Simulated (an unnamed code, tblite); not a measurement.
Removing and adding an electron: SiEt2(OEt)2 (C8H20O2Si). Charge 0, multiplicity 1. Geometry: PBE-D4/def2-SVP. The unnamed code, gas phase; energy differences of separate SCF runs; the oxidised species was run as a doublet alone; the reduced species was run as a doublet alone.

Cartesian coordinates in Å:
```
Si -0.285 -0.164 0.041
C -2.133 0.032 0.355
C -2.505 0.802 1.633
H -2.600 -0.979 0.351
H -2.540 0.553 -0.540
H -3.602 0.950 1.720
H -2.172 0.271 2.548
H -2.023 1.800 1.644
C 0.559 -1.531 1.039
C 0.505 -1.349 2.563
H 1.615 -1.577 0.689
H 0.114 -2.508 0.747
H 1.088 -2.128 3.097
H 0.910 -0.362 2.869
H -0.535 -1.402 2.946
O 0.385 1.332 0.402
C 1.757 1.659 0.208
C 1.961 3.141 0.472
H 2.400 1.057 0.896
H 2.070 1.403 -0.831
H 3.025 3.424 0.336
H 1.344 3.747 -0.223
H 1.660 3.398 1.508
O 0.026 -0.419 -1.600
C -0.345 -1.565 -2.348
C 0.076 -1.381 -3.797
H 0.133 -2.484 -1.928
H -1.449 -1.731 -2.294
H -0.203 -2.264 -4.407
H -0.411 -0.485 -4.230
H 1.174 -1.238 -3.866
```

The xTB rows come from tblite. Single mean-field runs in def2-TZVP are fitted with def2-universal-jkfit.

Question: Estimate orbital energies and vertical ionisation energies and electron affinities at: GFN1-xTB; GFN2-xTB; PBE-D4/def2-TZVP; PBE0-D4/def2-TZVP; CAM-B3LYP-D4/def2-TZVP.

Answer: 
```tsv
level	−HOMO (eV)	vertical IE (eV)	−LUMO (eV)	vertical EA (eV)	HOMO–LUMO gap (eV)	IE − EA (eV)	remarks
GFN1-xTB	10.98	13.45	4.10	2.01	6.89	11.44	–
GFN2-xTB	10.20	12.62	3.47	0.69	6.72	11.94	–
PBE-D4/def2-TZVP	5.92	8.34	-0.06	-1.60	5.98	9.94	HOMO above zero (-1 doublet)
PBE0-D4/def2-TZVP	7.30	8.91	-0.86	-1.95	8.15	10.86	HOMO above zero (-1 doublet)
CAM-B3LYP-D4/def2-TZVP	8.70	9.27	-1.64	-2.14	10.33	11.41	HOMO above zero (-1 doublet)
```

   A HOMO above zero means that the electron is unbound at that level or that self-interaction error raises the level; the energy of removing that electron tells which. Raw xTB energy differences between charge states are shifted by several eV; the methods need an empirical correction for them. Sets without diffuse functions give affinities that are too small. A negative affinity means that the extra electron isn't bound; its size then hangs on the basis.

Wall time of the runs with 31 atoms in the input: PBE-D4/def2-TZVP single point in the unnamed code (3 runs), 2.4 to 4.9 s each on one NVIDIA H100 GPU, with 2 threads; PBE0-D4/def2-TZVP single point in the unnamed code (3 runs), 3.3 to 14 s each on one NVIDIA H100 GPU, with 2 threads; CAM-B3LYP-D4/def2-TZVP single point in the unnamed code (3 runs), 4.5 to 7 s each on one NVIDIA H100 GPU, with 2 threads. They ran on 2 threads of AMD EPYC 7R13, plus one NVIDIA H100 GPU. Each time covers all that its run computed. The hosts and some GPUs were shared with other jobs. The unnamed code was a development build.
